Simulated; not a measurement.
Starting geometry of a relaxation: [GeO(CH3)]+, start shape: bent 120.

```xyz
6

Ge     1.0881     0.0000    -0.9199
O      2.6039     0.0000    -0.0448
C     -0.6867     0.0000     0.1047
H     -1.5155     0.0000    -0.6032
H     -0.7449    -0.8898     0.7316
H     -0.7449     0.8898     0.7316
```
Charge +1, spin multiplicity 1.

The numbers are results of PBE/def2-TZVP, restricted as run, not measurements.

After 8 energy evaluations the energy has fallen by 25.1 kcal/mol and the intended bonds are there, in a shape that is linear. The end point (C3v): minimum.

Final distances Ge1–O2 1.610 Å, Ge1–C3 1.929 Å; angles at Ge1 180°.

Bonds are judged by distance (1.2 times the sum of covalent radii, 1.32 for bridging hydrogen, 1.5 where pieces are held stiffly; atoms across a flat four-ring of two O, N, S or halogen bridges, and doubly bridged s-block atoms, are not joined).
